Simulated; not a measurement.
Reaction (redistribution): `[F][Ge][F]` + `CC/C=[CH]/[AlH2]` → `C[CH2][Ge][F]` + `F/C=[CH]/[AlH2]`

Computed with an electronic-structure code on PBE0-D4/def2-TZVP structures; ΔE is electronic, products minus reactants. CCSD(T)/CBS is the MP2 limit (def2-TZVPP, def2-QZVPP) plus CCSD(T) − MP2 in def2-TZVPP, frozen cores. Double bonds are as drawn, so ΔE can hold a change between cis and trans. Functionals use def2-TZVPP. B3LYP here is the variant with VWN-RPA as its local correlation; programs differ in this. For Ge outer-core shells are correlated without core-valence functions, which leaves a few kJ/mol of doubt a bond. Scalar relativity is left out up to krypton. Each species was taken in one conformer, which may not be the lowest.

```csv
level,ΔE (kJ/mol),difference from CCSD(T)/CBS
PBE-D4,172.9,-10.0
r2SCAN-D4,177.5,-5.4
PBE0-D4,174.8,-8.1
B3LYP-D4,180.5,-2.4
ωB97X-V,180.6,-2.3
ωB97M-V,180.8,-2.1
B2PLYP,185.0,2.1
PBE,172.1,-10.8
r2SCAN,176.8,-6.1
PBE0,174.0,-8.9
B3LYP,179.8,-3.1
HF/def2-TZVPP,183.9,1.0
MP2/def2-TZVPP,190.5,7.6
SCS-MP2/def2-TZVPP,188.8,5.9
CCSD/def2-TZVPP,180.6,-2.3
CCSD(T)/def2-TZVPP,180.8,-2.1
HF/def2-QZVPP,186.5,3.6
MP2/def2-QZVPP,192.6,9.7
SCS-MP2/def2-QZVPP,190.9,8.0
HF/CBS(def2),186.9,4.0
MP2/CBS(def2),192.6,9.7
CCSD/CBS(def2),182.7,-0.2
CCSD(T)/CBS,182.9,0
```

Largest T1 diagnostic among the species: 0.015.

CCSD(T)/CBS has its own doubt, a few kJ/mol and more with outer-core shells, so smaller differences from it don't rank the levels.

Wall-clock times of runs on species here (3 to 14 atoms): PBE-D4/def2-TZVPP single point (4 runs), 0.5 to 4 s each; B97M-V/def2-TZVPP single point (3 runs), 1.4 to 14 s each; wB97M-V/def2-TZVPP single point (4 runs), 1.8 to 17 s each; PBE0-D4/def2-TZVP vibrational analysis (3 runs), 3.8 s to 2.6 min each. They ran on 2 to 4 threads of Arm Neoverse N1 or Arm Neoverse V1 (where recorded). Some hosts were shared, so the times are rough. The program was a development build.
